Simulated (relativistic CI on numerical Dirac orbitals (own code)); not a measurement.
Slater and spin-orbit integrals, Md⁷⁴⁺

Method of calculation: Dirac-Coulomb-Breit CI, orbitals from a KLI potential per configuration, model QED (radiative potential, 1s self-energy scaled to tabulated hydrogen-like ionisation energies), unscaled Slater integrals (own radial code, finite nucleus).

Slater integrals F^k, G^k are unscaled and averaged over j, outside the closed core [Ne]; ζ comes from projecting the Hamiltonian with its Breit term on Σ l·s of the shell.

- 3s²3p⁶3d⁹: ζ(3d) = 947110 cm⁻¹; <r>(3d) = 0.1182, <r^2>(3d) = 0.0162 (bohr units).
- 3s²3p⁵3d¹⁰: ζ(3p) = 8.234e+06 cm⁻¹; <r>(3p) = 0.1284, <r^2>(3p) = 0.01929 (bohr units).
- 3s²3p⁶3d⁸4s: F^2(3d,3d) = 865310, F^4(3d,3d) = 558420, ζ(3d) = 956370, G^2(3d,4s) = 101510 cm⁻¹; <r>(3d) = 0.1177, <r^2>(3d) = 0.01607, <r>(4s) = 0.2431, <r^2>(4s) = 0.06686 (bohr units).

(1) Give the Racah parameters of the d shell in 3s²3p⁶3d⁸4s.

Averages of the first 10 configurations, taken without configuration mixing, which lowers the lowest level and can move excited configurations by several eV; other configurations of the list can lie among them:

```
Configuration  Parity  States  Average energy above the lowest level (eV)
    3s²3p⁶3d⁹    even      10                                       118.3
   3s²3p⁵3d¹⁰     odd       6                                      1393.6
    3s3p⁶3d¹⁰    even       2                                      2819.7
  3s²3p⁶3d⁸4s    even      90                                      3592.5
  3s²3p⁶3d⁸4p     odd     270                                      4133.8
 3s²3p⁴3d¹⁰4s    even      30                                      6130.2
  3s²3p⁶3d⁸4d    even     450                                      4618.9
  3s²3p⁵3d⁹4s     odd     120                                      4855.2
  3s²3p⁶3d⁸4f     odd     630                                      4917.8
 3s²3p⁴3d¹⁰4p     odd      90                                      6672.4
```

Answers

(1) B = F²/49 − 5F⁴/441 = 11328 cm⁻¹ and C = 35F⁴/441 = 44319 cm⁻¹.

Timing: the calculation behind this took 1.6 s (wall time) on one thread (processor not recorded).
